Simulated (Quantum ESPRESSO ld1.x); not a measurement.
Results of a calculation; reference values are marked as such.
Cm+, configuration [Rn] 5f(up 3.5, down 3.5) 6d(up 0.5, down 0.5) 7s(up 0.75, down 0.25) (fractional occupations, a model configuration). Code: ld1.x of Quantum ESPRESSO 7.5. Model: scalar-relativistic Kohn-Sham, LDA (Slater exchange, VWN5 correlation), spin-polarised, spherical densities, point nucleus.

Radial electron density D(r) = 4 pi r^2 rho(r):

r (bohr),D(r) (e/bohr),spin D(r)
0.0005228,12.22,0.000164
0.0006135,15.09,0.000201
0.0007199,18.56,0.000246
0.0008381,22.52,0.000297
0.0009835,27.49,0.000360
0.001154,33.38,0.000433
0.001354,40.31,0.000516
0.001589,48.34,0.000610
0.00185,57.01,0.000707
0.002171,67.21,0.000816
0.002548,78.37,0.000924
0.00299,90.22,0.00103
0.003509,102.3,0.00111
0.004085,113.5,0.00116
0.004794,124.2,0.00117
0.005626,132.8,0.00111
0.006602,138.6,0.000978
0.007686,140.7,0.000778
0.00902,139.3,0.000505
0.01058,134.8,0.000206
0.01242,128.7,-0.0000490
0.01458,123.8,-0.000164
0.01697,123.0,-0.0000537
0.01991,128.9,0.000352
0.02337,142.5,0.00102
0.02742,161.4,0.00175
0.03218,179.9,0.00222
0.03746,190.2,0.00212
0.04397,188.4,0.00133
0.05159,174.7,0.000245
0.06055,158.2,-0.000264
0.07105,151.4,0.000581
0.08272,160.0,0.00241
0.09707,177.4,0.00380
0.1139,185.3,0.00284
0.1337,170.2,-0.0000678
0.1569,139.8,-0.00151
0.1826,118.7,0.000983
0.2143,119.7,0.00511
0.2515,133.2,0.00478
0.2951,132.9,0.0000193
0.3463,108.0,-0.0000478
0.4032,75.89,0.00870
0.4731,53.27,0.0162
0.5552,46.24,0.00833
0.6516,44.03,-0.00656
0.7646,37.89,-0.00367
0.8902,29.21,0.0192
1.045,21.30,0.0369
1.226,16.08,0.0241
1.439,12.26,-0.00395
1.675,8.900,-0.00603
1.965,5.700,0.0412
2.306,3.306,0.121
2.706,1.845,0.187
3.176,1.060,0.204
3.697,0.6391,0.172
4.339,0.3525,0.111
5.092,0.1651,0.0549
5.975,0.06111,0.0202
7.012,0.01695,0.00531
8.163,0.003696,0.00106
9.58,0.0005186,0.000129

D(r) has 4 maxima, at r = 0.00781, 0.0396, 0.112, 0.272 bohr, and minima at 0.0162, 0.0705, 0.196 bohr, inside which lie 1.83, 10.82, 30.24 electrons.

Run time: the run behind this took 2.1 s on one thread (processor not recorded).
